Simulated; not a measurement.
H$_{6}$BP, charge -1, doublet, at a GFN2-xTB geometry (a state made from the parent by changing its charge; the spin is typed, not shown lowest) (a gas-phase anion, which may not be bound at this level). Base run: MP2/def2-SVP run with an electronic-structure code.

Input for the program:
Input:
```yaml
crystal:
  periodic: [false, false, false]
  atoms:
    - {symbol: B, position_ang: [0.35909216, 1.09257942, 0.70970848]}
    - {symbol: H, position_ang: [1.49703076, 1.00453310, 1.10338850]}
    - {symbol: H, position_ang: [0.22457171, 2.01491813, -0.05794338]}
    - {symbol: H, position_ang: [-0.42616556, 1.12852138, 1.62641707]}
    - {symbol: P, position_ang: [-0.08671258, -0.51571334, -0.30530131]}
    - {symbol: H, position_ang: [0.26564299, -0.11885667, -1.73906866]}
    - {symbol: H, position_ang: [-1.41769812, -0.31239072, -0.67780275]}
    - {symbol: H, position_ang: [-0.63815387, -1.44392229, 0.77598649]}
basis:
  gaussian:
    orbitals: def2-SVP
total_charge: -1
magnetization: {spin_polarized: true, initial_magnetization: 1}
correlation: {method: mp2}
```

Variants of this job, named by their change:

| change | basis functions | E (Eh) | MP2 correlation (Eh) | core-seconds (rough) |
|---|---|---|---|---|
| base | 62 | -368.94879 | -0.25759 | 0.7 |
| basis = 3-21G | 34 | … | … | 0.3 |
| basis = pcseg-0 | 34 | -368.39929 | -0.13961 | 0.2 |
| basis = def2-SV(P) | 44 | -368.88395 | -0.20703 | 0.5 |
| basis = pcseg-1 | 62 | -369.03296 | -0.24690 | 0.7 |
| basis = pc-1 | 62 | -369.04893 | -0.24926 | 0.8 |
| basis = cc-pVDZ | 62 | -369.07610 | -0.26098 | 0.7 |
| basis = 6-311++G** | … | … | … | 2 |
| basis = cc-pVTZ | 148 | -369.17356 | -0.32656 | 2 |
| basis = pc-2 | 148 | … | … | 3 |
| basis = cc-pVQZ | … | … | … | 20 |
| basis = def2-QZVP | 307 | -369.20784 | -0.34927 | 20 |
| basis = def2-QZVPP | 307 | -369.20784 | -0.34927 | 20 |

Q: Some entries are withheld; supply them.

A: 
- basis = 3-21G, E (Eh): -367.02761
- basis = 3-21G, MP2 correlation (Eh): -0.13672
- basis = 6-311++G**, basis functions: 95
- basis = 6-311++G**, E (Eh): -369.10710
- basis = 6-311++G**, MP2 correlation (Eh): -0.27318
- basis = pc-2, E (Eh): -369.16319
- basis = pc-2, MP2 correlation (Eh): -0.31819
- basis = cc-pVQZ, basis functions: 294
- basis = cc-pVQZ, E (Eh): -369.20425
- basis = cc-pVQZ, MP2 correlation (Eh): -0.34857

Totals compare only among sets that treat the same electrons; sets with core potentials leave the core out.

A gas-phase anion may not be bound at this level; its values then depend on the basis.
